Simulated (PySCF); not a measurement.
# Correlation energy of Al (aluminium, neutral)

[Ne] 3s1 3p1 4s1, high-spin 4P determinant (an excited configuration). Calculation: PySCF 2.14, in x2c-TZVPPall with one added diffuse shell each of s, p, d type (6s6p4d1f, 51 functions); the spin-free X2C one-electron Hamiltonian (Gaussian nucleus). Frozen: [Ne]; 3 electrons correlated.

```csv
level,correlation energy (mhartree)
CCSD,-10.94
(T),-0.13
CCSD(T),-11.07
```

Diagnostics: T1 = 0.016, D1 = 0.0378, largest double amplitude 0.044.

Question: Is a single reference adequate?

Answer: Yes: T1 lies below 0.03 and no double amplitude reaches 0.07.

Timing: the PySCF run behind this took 0.95 s of wall time on one thread of Arm Neoverse V1. The host was shared with other jobs, which can slow a run. Work shared with other runs, such as the integrals, isn't counted.
